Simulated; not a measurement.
Ga(SeMe2)H3 (C₂H₉GaSe), relaxed as a singlet with RKS PBE0-D4/def2-SVP, starting from the GFN2-xTB geometry. Force threshold 0.02 eV/Å.

Start:

```xyz
13

Ga   -0.9493    1.1490   -1.3591
Se    0.9577    0.6132    0.2897
C     1.2781   -1.1787   -0.4018
C    -0.2837    0.1479    1.7148
H     0.3397   -1.5867   -0.7814
H     1.6856   -1.8034    0.3918
H     1.9993   -1.0887   -1.2134
H    -1.1801   -0.2928    1.2745
H     0.1974   -0.5453    2.4031
H    -0.5417    1.0704    2.2330
H    -0.2090    1.3382   -2.6949
H    -1.5900    2.3759   -0.6820
H    -1.7040   -0.1990   -1.1742
```

```csv
step,energy (eV),largest force component (eV/Å),SCF passes
1,-119914.6797,0.619,14
2,-119914.7323,0.233,17
3,-119914.7494,0.101,18
4,-119914.7521,0.052,18
5,-119914.7540,0.056,17
6,-119914.7543,0.072,18
7,-119914.7545,0.023,12
8,-119914.7546,0.006,13
```

Force components are those of the run's own axes.

End:

```xyz
13

Ga   -0.983    1.213   -1.435
Se    0.889    0.594    0.277
C     1.263   -1.191   -0.380
C    -0.278    0.098    1.743
H     0.317   -1.695   -0.620
H     1.835   -1.752    0.370
H     1.860   -1.077   -1.294
H    -1.116   -0.496    1.355
H     0.290   -0.460    2.499
H    -0.658    1.032    2.177
H    -0.091    1.378   -2.728
H    -1.539    2.502   -0.711
H    -1.788   -0.143   -1.254
```

By distances, no bond broke or formed. The bond that changes most is Ga1–H11, from 1.54 to 1.58 Å (atoms count from 1).

No frequencies were taken in this run, so the end may be a saddle point.

It took 40 s on 2 threads of AMD EPYC 7R13 on a shared host.
